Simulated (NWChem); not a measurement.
System: C3H12InN; SMILES of its parts N.[CH3][In]([CH3])[CH3]

Input file for NWChem:

```
start job
memory heap 200 mb stack 900 mb global 1100 mb
geometry units angstroms
  In    -0.141384     0.073168     0.122622
  C      0.321648     2.207937    -0.338092
  H      1.372360     2.423154    -0.144905
  H     -0.277286     2.878742     0.276619
  H      0.106839     2.428587    -1.383406
  C      0.715443    -0.879462     1.950745
  H      1.698900    -0.468172     2.176202
  H      0.811676    -1.955730     1.808637
  H      0.074457    -0.711234     2.815220
  C     -1.821730    -0.934498    -0.946364
  H     -2.782178    -0.648202    -0.519678
  H     -1.730381    -2.017698    -0.871686
  H     -1.826193    -0.656591    -2.000089
  N      1.612862    -0.823620    -1.385941
  H      1.472982    -1.815520    -1.544107
  H      2.532145    -0.691317    -0.978634
  H      1.589189    -0.350238    -2.282496
end
basis spherical
  * library def2-svp
end
ecp
  In library def2-ecp
end
dft
  xc pbe0
  iterations 150
end
driver
  maxiter 120
end
task dft optimize
```

No frequency run checked for a minimum. def2 effective core potentials on In; no spin-orbit coupling.

The level has its own optimisation.

Q: Give the results of this calculation. (PBE0/def2-SVP with def2 effective core potentials on In.) Quantities: r C–In (Å); r In–N (Å); r C–H (Å); r H–N (Å); dipole (D).

A: The r C–In (Å) comes out as 2.189. The r In–N (Å) is 2.437 and the r C–H (Å) is 1.102. The r H–N (Å) is 1.019 and the dipole (D) comes out as 4.48.
